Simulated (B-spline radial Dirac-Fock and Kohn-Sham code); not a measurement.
**Internal conversion coefficients of U at 755 keV**

Z = 92 (uranium), transition energy 755 keV. Calculated with a radial atomic solver, using a Dirac-Hartree-Slater potential of the neutral atom with a Latter tail (no hole, which puts coefficients of high multipoles low close above an edge), finite nucleus with surface currents. Subshells that would emit electrons below 1 keV are left out.

```
subshell  electron energy (keV)        E1        E3        E5        M3        M5
       K                 639.39   0.00505    0.0319     0.134     0.280     0.897
      L1                 733.24  0.000721   0.00700    0.0485    0.0654     0.304
      L2                 734.05  0.000104   0.00882     0.110    0.0143     0.104
      L3                 737.83  5.15e-05   0.00122    0.0131   0.00550     0.114
      M1                 749.45  0.000167   0.00176    0.0132    0.0164    0.0812
      M2                 749.82  2.72e-05   0.00242    0.0314   0.00396    0.0297
      M3                 750.70  1.42e-05  0.000352   0.00390   0.00164    0.0359
      M4                 751.27  1.74e-07  5.18e-06  0.000454  2.89e-05  0.000950
      M5                 751.45  2.35e-07  2.82e-06  9.78e-05  3.04e-06  0.000406
   total                          0.00621    0.0551     0.373     0.395      1.62
```

**Question.** For a pure E1 transition, what fraction of decays emits a photon?

**Answer.** 1/(1 + α) = 0.994 with the total α = 0.00621; the total includes the outer subshells that are not listed.
